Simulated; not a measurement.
`CB[TeH]` + `[CH3][In]([NH2])[OH]` → `[CH3][In]([NH2])[TeH]` + `CBO`  (redistribution)

Isolated molecules relaxed with PBE0-D4/def2-TZVP; ΔE leaves out vibrations. CBS: MP2 limit from def2 TZ/QZ plus the TZ coupled-cluster correction, frozen cores. Functionals use def2-TZVPP. B3LYP here is the variant with VWN-RPA as its local correlation; programs differ in this. HSE06 is defined as in plane-wave codes. Elements past krypton have def2 core potentials. For In, Te outer-core shells are correlated without core-valence functions, which leaves a few kJ/mol of doubt a bond. Each species was taken in one conformer, which may not be the lowest.

```tsv
level	ΔE (kcal/mol)	difference from CCSD(T)/CBS
PBE-D4	-38.4	0.8
revPBE-D4	-37.1	2.1
BLYP-D4	-38.6	0.6
r2SCAN-D4	-39.9	-0.7
B97M-V	-39.1	0.1
B3LYP-D4	-41.0	-1.8
r2SCANh-D4	-40.8	-1.6
r2SCAN0-D4	-42.1	-2.9
HSE06-D4	-41.2	-2.0
BHLYP-D4	-44.0	-4.8
CAM-B3LYP-D4	-41.8	-2.6
ωB97X-V	-40.3	-1.1
ωB97M-V	-41.5	-2.3
B2PLYP	-40.6	-1.4
PBE-QIDH	-41.5	-2.3
PBE	-38.6	0.6
revPBE	-37.8	1.4
BLYP	-39.0	0.2
PBE0	-41.1	-1.9
B3LYP	-41.2	-2.0
r2SCANh	-40.8	-1.6
r2SCAN0	-42.1	-2.9
HSE06	-41.2	-2.0
BHLYP	-43.7	-4.5
CAM-B3LYP	-41.8	-2.6
LC-ωPBE	-40.3	-1.1
HF/def2-SVP	-50.9	-11.7
MP2/def2-SVP	-46.7	-7.5
CCSD/def2-SVP	-47.3	-8.1
CCSD(T)/def2-SVP	-46.6	-7.4
HF/def2-TZVPP	-46.0	-6.8
MP2/def2-TZVPP	-40.0	-0.8
SCS-MP2/def2-TZVPP	-39.8	-0.6
CCSD/def2-TZVPP	-40.5	-1.3
CCSD(T)/def2-TZVPP	-39.4	-0.2
HF/def2-QZVPP	-45.8	-6.6
MP2/def2-QZVPP	-39.8	-0.6
SCS-MP2/def2-QZVPP	-39.7	-0.5
MP2/CBS(def2)	-39.8	-0.6
CCSD/CBS(def2)	-40.3	-1.1
CCSD(T)/CBS	-39.2	0
```

(1) What do rigid-rotor, harmonic-oscillator terms from PBE0-D4/def2-TZVP frequencies (298.15 K, 1 bar) make of the CCSD(T)/CBS value? (Estimate.)

Largest T1 diagnostic among the species: 0.015.

## Answers

(1) The program gave: ΔZPE = +1.3 kcal/mol, ΔH = -37.9 kcal/mol, ΔS = -6 J/(mol·K), ΔG = -37.4 kcal/mol. Modes under 50 cm⁻¹ make the entropy rough.

Leaving LDA and LC-ωPBE aside and taking each functional with its dispersion term where it has one, the values spread over 6.9 kcal/mol, from BHLYP-D4 to revPBE-D4. LDA lies −2.3 kcal/mol from PBE without D4. From BLYP to BHLYP (50 % exact exchange), in def2-TZVPP and without D4, ΔE moves by −4.6 kcal/mol.

CCSD(T)/CBS has its own doubt, a few kJ/mol and more with outer-core shells, so smaller differences from it don't rank the levels.

Wall-clock times of runs on species here (8 to 10 atoms): HSE06-D4/def2-TZVPP single point, 1.4 s on 2 threads; PBE0-D4/def2-TZVPP single point (4 runs), 1.2 to 9 s each on 2 to 4 threads; r2SCANh-D4/def2-TZVPP single point (4 runs), 1.8 to 11 s each on 2 to 4 threads; r2SCAN-D4/def2-TZVPP single point (4 runs), 2 to 10 s each on 2 to 4 threads; wB97M-V/def2-TZVPP single point (4 runs), 4.3 to 23 s each on 2 to 4 threads; PBE0-D4/def2-TZVP vibrational analysis (4 runs), 39 s to 2.3 min each on 2 to 4 threads, plus one NVIDIA H100 GPU for one of the runs. They ran on various AMD EPYC, Arm Neoverse and Intel Xeon processors (where recorded). Some hosts and some GPUs were shared, so the times are rough. The program was a development build.
